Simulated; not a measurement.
The numbers below are computed, except where a source is named.
O3+, configuration [He] 2s2 2p1. Code: a radial shooting solver on a logarithmic mesh with Libxc functionals. Model: non-relativistic Kohn-Sham, PBEsol, spin-unpolarised, spherical densities, point nucleus.

X-ray form factor f0, the Fourier transform of the density (f0(0) = 5):

| sin(theta)/lambda (1/angstrom) | f0 (electrons) |
|---|---|
| 0.05 | 4.938 |
| 0.1 | 4.759 |
| 0.15 | 4.485 |
| 0.2 | 4.147 |
| 0.25 | 3.777 |
| 0.3 | 3.405 |
| 0.4 | 2.740 |
| 0.5 | 2.242 |
| 0.6 | 1.909 |
| 0.8 | 1.559 |
| 1 | 1.380 |
| 1.25 | 1.195 |
| 1.5 | 1.011 |
| 2 | 0.685 |

Time and hardware: the run behind this took 0.04 s of wall time on one thread (processor not recorded).
